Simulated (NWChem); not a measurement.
Molecule: C2H10BN; SMILES of its parts B.CNC

```xyz
14

B      0.1063    -1.5667     0.0000
H     -0.3732    -2.0465    -1.0213
H      1.3335    -1.5667     0.0000
H     -0.3732    -2.0465     1.0213
C      0.1031     0.6958    -1.2171
N     -0.3356     0.0038     0.0000
C      0.1031     0.6958     1.2171
H     -0.2364     1.7438    -1.2287
H      1.2000     0.6626    -1.2575
H     -0.2882     0.1610    -2.0908
H     -1.3570    -0.0180     0.0000
H     -0.2364     1.7438     1.2287
H      1.2000     0.6626     1.2575
H     -0.2882     0.1610     2.0908
```
Atoms are numbered in this order, from 1.

All runs: NWChem. The geometry was optimised at PBE0/def2-SVP.

Question: Taking CAM-B3LYP/def2-TZVP as the yardstick, which of these has the fewest basis functions while keeping “dipole (D)” within 0.05 D of it: CAM-B3LYP/STO-3G; CAM-B3LYP/def2-SVPD; CAM-B3LYP/def2-SVP?

Answer: CAM-B3LYP/def2-SVPD.
```csv
level,basis functions,dipole (D),relative time (rough)
CAM-B3LYP/STO-3G,30,5.77,1
CAM-B3LYP/def2-SVP,106,5.40,10
CAM-B3LYP/def2-SVPD,160,5.21,70
CAM-B3LYP/def2-TZVP,184,5.24,100
```

The yardstick is one finite set, not the basis-set limit.
